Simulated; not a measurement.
Cost and result up the ladder for fac-Cr(maa)3 (C15H21CrO9) (46 atoms). Charge 0, multiplicity 4. Geometry: PBE-D4/def2-SVP.

Cartesian coordinates in Å:
```
C -3.0238 0.3444 0.1553
C -4.2439 1.2125 0.3549
C -3.1665 -1.0418 0.0113
C -2.0592 -1.9100 -0.1799
C -1.2816 -4.1174 -0.4984
C 0.9965 2.7114 0.9480
C 1.4955 4.1081 0.6612
C 0.9673 2.2349 2.2652
C 0.5058 0.9342 2.5990
C 0.0830 -0.6654 4.2846
C 0.4993 0.1658 -2.9984
C 0.0186 0.4422 -4.4036
C 1.7943 -0.3242 -2.7849
C 2.3028 -0.6056 -1.4893
C 4.1116 -1.3631 -0.1728
Cr -0.1325 0.2696 -0.1604
O -1.9071 0.9895 0.1321
O -2.3737 -3.2181 -0.2961
O -0.8357 -1.5873 -0.2485
O 0.6212 2.0533 -0.0960
O 0.5487 0.6342 3.9150
O 0.0704 0.0484 1.8043
O -0.3675 0.4199 -2.0775
O 3.5676 -1.0781 -1.4633
O 1.7015 -0.4637 -0.3829
H -4.1341 1.7905 1.2954
H -4.3018 1.9543 -0.4682
H -5.1820 0.6288 0.3886
H -4.1631 -1.4982 0.0435
H -1.7309 -5.1230 -0.5896
H -0.5752 -4.0897 0.3568
H -0.7172 -3.8632 -1.4189
H 2.3297 4.0582 -0.0683
H 0.6856 4.6920 0.1770
H 1.8330 4.6361 1.5718
H 1.3078 2.8740 3.0886
H 0.1888 -0.7234 5.3832
H 0.6849 -1.4608 3.7988
H -0.9774 -0.8100 3.9925
H -0.9006 -0.1470 -4.6004
H -0.2660 1.5113 -4.4878
H 0.7794 0.2039 -5.1694
H 2.4603 -0.5068 -3.6367
H 5.1429 -1.7181 -0.3511
H 3.5216 -2.1455 0.3476
H 4.1219 -0.4573 0.4676
```

The program on 2 threads of AMD EPYC 7R13 on a shared host and a share (18 GiB) of an NVIDIA H100 80GB HBM3. Times are rough, and most runs start from the orbitals of an earlier one. PBE0-D4/def2-TZVP serves as the yardstick here, not as an exact answer. Differences are given only for rows in sets of like size (and for xTB, whose basis is part of the method), since another set adds its own error. Binding counts from free atoms at the same level (C triplet, Cr septet, O triplet, H doublet; other spins of the atoms weren't run), without zero-point energy or a counterpoise term.

Correlated methods freeze 29 core orbitals; core or outer-core shells of Cr are correlated, in sets that lack core-valence functions. The rows differ in basis, and correlated rows in double-zeta sets carry the largest basis error. Single mean-field runs in def2-SVP, def2-TZVP are fitted with def2-universal-jkfit. No other spin state of charge 0 was run.

Correlated methods converge slowly with the basis, most of all in double-zeta sets.

```json
{"level": "HF/STO-3G", "functions": "159", "wall time": "2.5 s", "binding energy per atom (eV)": "3.82", "difference from PBE0-D4/def2-TZVP (eV)": "–"}
{"level": "PBE-D4/def2-SVP", "functions": "472", "wall time": "6 s", "binding energy per atom (eV)": "4.89", "difference from PBE0-D4/def2-TZVP (eV)": "–"}
{"level": "LDA (SPW92)/def2-TZVP", "functions": "915", "wall time": "7.5 s", "binding energy per atom (eV)": "5.44", "difference from PBE0-D4/def2-TZVP (eV)": "0.78"}
{"level": "PBE0-D4/def2-SVP", "functions": "472", "wall time": "7.5 s", "binding energy per atom (eV)": "4.74", "difference from PBE0-D4/def2-TZVP (eV)": "–"}
{"level": "MP2/def2-SVP", "functions": "472", "wall time": "8 s", "binding energy per atom (eV)": "4.53", "difference from PBE0-D4/def2-TZVP (eV)": "–"}
{"level": "PBE0-D4/def2-TZVP", "functions": "915", "wall time": "9.1 s", "binding energy per atom (eV)": "4.66", "difference from PBE0-D4/def2-TZVP (eV)": "0.00"}
{"level": "PBE-D4/def2-TZVP (with forces)", "functions": "915", "wall time": "11 s", "binding energy per atom (eV)": "4.81", "difference from PBE0-D4/def2-TZVP (eV)": "0.15"}
{"level": "r2SCAN-D4/def2-TZVP", "functions": "915", "wall time": "12 s", "binding energy per atom (eV)": "4.67", "difference from PBE0-D4/def2-TZVP (eV)": "0.01"}
```
